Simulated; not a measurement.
Reactions of C₂H₆GeSe (`C=[C]([GeH3])[SeH]`).

Gas-phase electronic energies from the program, PBE0-D4/def2-TZVP geometries. CBS: MP2 limit from def2 TZ/QZ plus the TZ coupled-cluster correction, frozen cores. This one scheme is used for every species. def2 core potentials past Kr. For Br, Ge, In, Se, Sn outer-core shells are correlated without core-valence functions, which leaves a few kJ/mol of doubt a bond. Scalar relativity is left out up to krypton. Each species was taken in one conformer, which may not be the lowest.

(1) Order these by ΔE at CCSD(T)/CBS, lowest first. (Best estimate.)
A. `C=[C]([GeH3])[SeH]` + `[F][InH][Cl]` → `[F][In]([Cl])[SeH]` + `C=[CH][GeH3]`
B. `C=[C]([GeH3])[SeH]` + H₂ → `C=[CH][GeH3]` + H₂Se
C. `C=[C]([GeH3])[SeH]` + `O=CO` → `O=C(O)[SeH]` + `C=[CH][GeH3]`
D. `C=[C]([GeH3])[SeH]` + `OC(F)[SiH3]` → `OC(F)([SiH3])[SeH]` + `C=[CH][GeH3]`
E. `C=[C]([GeH3])[SeH]` + trichlorosilane → `Cl[Si](Cl)(Cl)[SeH]` + `C=[CH][GeH3]`
F. `C=[C]([GeH3])[SeH]` + `N[SiH](F)Br` → `N[SiH](F)[SeH]` + `C=[C]([GeH3])Br`
G. `C=[C]([GeH3])[SeH]` + `[SH][SnH2][SeH]` → `[SeH][SnH2][SeH]` + `C=[C](S)[GeH3]`
H. `C=[C]([GeH3])[SeH]` + `[CH3][InH][Cl]` → `[CH3][In]([Cl])[SeH]` + `C=[CH][GeH3]`

Largest T1 diagnostic: 0.016, for `O=CO`.

Answers

(1) H (-152.1 kJ/mol), A (-137.6 kJ/mol), E (-90.6 kJ/mol), B (-50.2 kJ/mol), G (-16.7 kJ/mol), C (-5.5 kJ/mol), D (+11.6 kJ/mol), F (+50.9 kJ/mol).

Wall times of runs on species here (2 to 10 atoms): PBE0-D4/def2-TZVP relaxation (20 runs), 0.15 s to 1.7 min each; PBE0-D4/def2-TZVP vibrational analysis (17 runs), 0.15 s to 2.7 min each. They ran on 2 to 4 threads of various AMD EPYC, Arm Neoverse and Intel Xeon processors (where recorded). Some hosts were shared with other jobs. The program was a development build.
